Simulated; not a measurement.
Results of a calculation; reference values are marked as such.
Neutral iodine, 53 electrons, occupied as [Kr] 4d8 5s2 5p5 6p2 (not the ground configuration).

Level of theory: scalar-relativistic Kohn-Sham, OLYP, spin-polarised, spherical densities, finite nucleus; open shells are filled with parallel spins first (spin-orbit coupling, left out, can overturn this in heavy ions); Fermi nuclear charge, rms radius 4.75 fm (a radial shooting solver on a logarithmic mesh with Libxc functionals).

Energy parts (hartree):
total: -7114.40309
kinetic: 7467.64261
electron-nucleus: -17165.19881
Hartree: 2765.63572
exchange-correlation: -182.48260

Orbitals (lengths in bohr, moments of r in powers of bohr; r(max) is where P^2 peaks):
orbital  occ.  eigenvalue (hartree)   r(max)   <1/r>     <r^2>      <r^4>
1s up       1             -1213.108  0.01754   56.82  0.001005  2.644e-06
1s down     1             -1213.105  0.01754   56.82  0.001005  2.644e-06
2s up       1             -188.6043  0.09913   13.02   0.01619  0.0004501
2s down     1             -188.5743  0.09912   13.02   0.01619  0.0004500
2p up       3             -169.4326  0.07949   12.45   0.01282  0.0003254
2p down     3             -169.4082  0.07949   12.46   0.01282  0.0003253
3s up       1             -38.98929   0.2855   4.672    0.1126    0.01927
3s down     1             -38.97206   0.2856   4.672    0.1125    0.01923
3p up       3             -32.77793   0.2793   4.442    0.1128    0.02022
3p down     3             -32.75817   0.2793   4.443    0.1127    0.02017
3d up       5             -23.49620   0.2313   4.207   0.09816    0.01758
3d down     5             -23.46777   0.2314   4.207   0.09808    0.01753
4s up       1              -7.68566   0.6772   1.909    0.6039     0.5323
4s down     1              -7.59352   0.6770   1.909    0.6041     0.5329
4p up       3              -5.70950   0.7097   1.758    0.6890     0.7138
4p down     3              -5.61789   0.7096   1.757    0.6897     0.7160
4d up       5              -2.80507   0.7638   1.500    0.9036      1.349
4d down     3              -2.71542   0.7640   1.498    0.9078      1.367
5s up       1              -1.16624    1.599  0.7444     3.491      17.80
5s down     1              -1.11331    1.610  0.7353     3.575      18.85
5p up       3              -0.68917    1.811  0.6368     4.700      33.68
5p down     2              -0.64781    1.829  0.6232     4.920      37.43
6p up       2              -0.07825    5.583  0.1957     42.63       2717

The highest occupied level is 6p up at -2.129 eV. The electron density at the nucleus is 2.57e+05 e/bohr^3 (large components only). Summed over all electrons, <r^2> = 130.8 bohr^2, which gives a Langevin (diamagnetic) susceptibility term of -104 x 10^-6 cm^3/mol. Spin moment in Bohr magnetons: 5.

Run time: the calculation behind this needed 0.23 s on one thread (processor not recorded).
